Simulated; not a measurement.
Values are calculated unless marked as measured or tabulated.
Xe II, configuration [Kr] 4d10 5s2 5p5.

Code: a radial shooting solver on a logarithmic mesh with Libxc functionals. Model: scalar-relativistic Kohn-Sham, revPBE, spin-polarised, spherical densities, finite nucleus; open shells are filled with parallel spins first (spin-orbit coupling, left out, can overturn this in heavy ions); Fermi nuclear charge, rms radius 4.7859 fm.

Energy parts (hartree):
total: -7446.83761
kinetic: 7830.67491
electron-nucleus: -18004.28014
Hartree: 2913.29254
exchange-correlation: -186.52493

Orbitals (lengths in bohr, moments of r in powers of bohr; r(90%) holds 90 % of the orbital's charge):
orbital  occ.  eigenvalue (hartree)  r(90%)      <r^2>
1s up       1             -1263.508  0.0480  0.0009637
1s down     1             -1263.506  0.0480  0.0009637
2s up       1             -196.9582   0.177    0.01549
2s down     1             -196.9575   0.177    0.01549
2p up       3             -176.7599   0.163    0.01228
2p down     3             -176.7587   0.163    0.01228
3s up       1             -40.58238   0.450     0.1072
3s down     1             -40.58117   0.450     0.1072
3p up       3             -34.05889   0.456     0.1074
3p down     3             -34.05749   0.456     0.1074
3d up       5             -24.38945   0.441    0.09326
3d down     5             -24.38810   0.441    0.09326
4s up       1              -7.62703    1.03     0.5799
4s down     1              -7.62427    1.03     0.5798
4p up       3              -5.56166    1.12     0.6659
4p down     3              -5.55890    1.12     0.6655
4d up       5              -2.55122    1.33     0.8969
4d down     5              -2.54706    1.33     0.8937
5s up       1              -1.07883    2.64      3.758
5s down     1              -1.05232    2.65      3.756
5p up       3              -0.63621    3.21      5.415
5p down     2              -0.60912    3.24      5.487

The highest occupied level is 5p down at -16.575 eV. The spin density at the nucleus is -0.8248 e/bohr^3 (1s -0.1920, 2s 0.0509, 3s 0.0384, 4s 0.1876, 5s -0.9096). The electron density at the nucleus is 2.808e+05 e/bohr^3 (large components only).

The run behind this took 0.28 s on one thread of Arm Neoverse N1. The host was shared with other jobs, which can slow a run.
